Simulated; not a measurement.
C₁₉H₁₆F₂O₃S₂⁺, that is methyldiphenylsulfonium 2,4-difluorobenzenesulfonate with one electron fewer. Total charge 1; doublet. Geometry PBE-D4/def2-SVP, that of the neutral singlet; atoms count from 1.

```xyz
42

C     1.070   -0.659    1.005
S     0.129    0.841    0.618
C     0.920    1.987    1.799
C     2.280    2.337    1.736
C     2.804    3.203    2.705
C     1.977    3.712    3.723
C     0.621    3.359    3.773
C     0.084    2.493    2.806
C     0.843    1.471   -0.921
C     0.724    2.853   -1.147
C     1.210    3.385   -2.349
C     1.796    2.542   -3.307
C     1.887    1.164   -3.065
C     1.403    0.607   -1.871
H     2.141   -0.405    1.101
H     0.869   -1.408    0.198
H     0.651   -1.014    1.964
H     2.918    1.952    0.927
H     3.867    3.486    2.664
H     2.396    4.392    4.479
H    -0.027    3.761    4.566
H    -0.981    2.214    2.829
H     0.268    3.512   -0.394
H     1.123    4.466   -2.536
H     2.173    2.963   -4.251
H     2.321    0.494   -3.823
H     1.420   -0.486   -1.723
O     0.448   -2.356   -1.373
S    -0.943   -1.836   -1.678
O    -1.267   -1.728   -3.120
O    -1.264   -0.599   -0.856
C    -2.059   -3.098   -1.009
C    -2.931   -3.773   -1.875
C    -3.809   -4.757   -1.397
C    -3.799   -5.052   -0.029
F    -4.633   -5.993    0.452
C    -2.944   -4.395    0.867
C    -2.083   -3.419    0.357
F    -1.261   -2.788    1.220
H    -2.896   -3.497   -2.940
H    -4.497   -5.295   -2.064
H    -2.950   -4.639    1.937
```

Single mean-field runs in def2-TZVP are fitted with def2-universal-jkfit. In the doublet geometry the species has come apart into loosely held pieces.

(1) Estimate the Mulliken populations of the heavy atoms from the PBE0/def2-TZVP orbitals of the program.

(2) Where does the spin sit?

(3) And the Mayer bond orders between heavy atoms (over 0.3)?

## Answers

(1) 
```json
{"atom": "C1", "charge (e)": "-0.38", "spin (α − β)": "0.00"}
{"atom": "S2", "charge (e)": "0.29", "spin (α − β)": "0.01"}
{"atom": "C3", "charge (e)": "0.12", "spin (α − β)": "0.01"}
{"atom": "C4", "charge (e)": "-0.19", "spin (α − β)": "0.00"}
{"atom": "C5", "charge (e)": "-0.13", "spin (α − β)": "0.00"}
{"atom": "C6", "charge (e)": "-0.09", "spin (α − β)": "0.00"}
{"atom": "C7", "charge (e)": "-0.12", "spin (α − β)": "0.00"}
{"atom": "C8", "charge (e)": "-0.18", "spin (α − β)": "0.00"}
{"atom": "C9", "charge (e)": "0.15", "spin (α − β)": "0.05"}
{"atom": "C10", "charge (e)": "-0.14", "spin (α − β)": "0.00"}
{"atom": "C11", "charge (e)": "-0.14", "spin (α − β)": "0.01"}
{"atom": "C12", "charge (e)": "-0.07", "spin (α − β)": "0.06"}
{"atom": "C13", "charge (e)": "-0.16", "spin (α − β)": "-0.01"}
{"atom": "C14", "charge (e)": "-0.17", "spin (α − β)": "0.02"}
{"atom": "O28", "charge (e)": "-0.44", "spin (α − β)": "0.14"}
{"atom": "S29", "charge (e)": "0.82", "spin (α − β)": "-0.09"}
{"atom": "O30", "charge (e)": "-0.37", "spin (α − β)": "0.18"}
{"atom": "O31", "charge (e)": "-0.43", "spin (α − β)": "0.18"}
{"atom": "C32", "charge (e)": "0.06", "spin (α − β)": "0.19"}
{"atom": "C33", "charge (e)": "-0.14", "spin (α − β)": "-0.05"}
{"atom": "C34", "charge (e)": "-0.16", "spin (α − β)": "0.08"}
{"atom": "C35", "charge (e)": "0.34", "spin (α − β)": "0.14"}
{"atom": "F36", "charge (e)": "-0.12", "spin (α − β)": "0.03"}
{"atom": "C37", "charge (e)": "-0.24", "spin (α − β)": "-0.03"}
{"atom": "C38", "charge (e)": "0.25", "spin (α − β)": "0.06"}
{"atom": "F39", "charge (e)": "-0.16", "spin (α − β)": "0.01"}
```
Mulliken values depend strongly on the basis.

(2) Summed by element: C 0.54, S -0.08, H -0.01, O 0.51, F 0.04, of 1 unpaired in all. Largest on single atoms: C32 0.19, O31 0.18, O30 0.18.

(3) C1–S2 1.01 (1.81 Å); S2–C3 0.85 (1.83 Å); S2–C9 0.95 (1.81 Å); C3–C4 1.36 (1.41 Å); C3–C8 1.36 (1.40 Å); C4–C5 1.48 (1.40 Å); C5–C6 1.39 (1.41 Å); C6–C7 1.43 (1.40 Å); C7–C8 1.43 (1.41 Å); C9–C10 1.32 (1.41 Å); C9–C14 1.29 (1.40 Å); C10–C11 1.45 (1.40 Å); C11–C12 1.37 (1.40 Å); C12–C13 1.40 (1.40 Å); C13–C14 1.48 (1.40 Å); O28–S29 1.60 (1.52 Å); S29–O30 1.78 (1.48 Å); S29–O31 1.53 (1.52 Å); S29–C32 0.86 (1.81 Å); C32–C33 1.31 (1.40 Å); C32–C38 1.24 (1.40 Å); C33–C34 1.42 (1.40 Å); C34–C35 1.32 (1.40 Å); C35–F36 1.10 (1.35 Å); C35–C37 1.33 (1.40 Å); C37–C38 1.44 (1.40 Å); C38–F39 1.06 (1.35 Å).
